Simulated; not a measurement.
```yaml
crystal:
  periodic: [false, false, false]
  atoms:
    - {symbol: Si, position_ang: [-0.062914, 0.125357, -0.111771]}
    - {symbol: Si, position_ang: [-1.510443, -1.430052, -0.989283]}
    - {symbol: Si, position_ang: [1.827434, 3.770200, 0.395481]}
    - {symbol: Si, position_ang: [-0.043295, -2.154068, 0.778439]}
    - {symbol: Si, position_ang: [1.446346, -0.571304, 1.683164]}
    - {symbol: Si, position_ang: [-3.052534, -1.402523, -2.538087]}
    - {symbol: Si, position_ang: [1.395406, 1.662390, 0.782057]}
basis:
  gaussian: {orbitals: def2-TZVPD, initial_orbitals: start.molden}
total_charge: -1
magnetization: {spin_polarized: true, initial_magnetization: 1}
hamiltonian: {xc: {name: wB97M-V}}
scf: {omitted_lower_state_checks: [starts]}
output: {orbitals: {seedname: orbitals}}
```

The file start.molden holds the orbitals of an earlier run on this structure, at another level or in another basis.

```sh
$ dft run in.yaml --threads 4 --pin off --events-out ev --progress --plain --max-ram 4787MiB
```

(1) Does this run fit into the memory that it is given?

Answers

(1) No. It has 301 basis functions, and the program plans for 6 GiB where 5 GiB are given.

Cost: the wB97M-V/def2-TZVPD single point behind this (7 atoms in its input) lasted 3.2 s of wall time on 4 threads of Arm Neoverse V2. The host was shared, and the program was a development build.
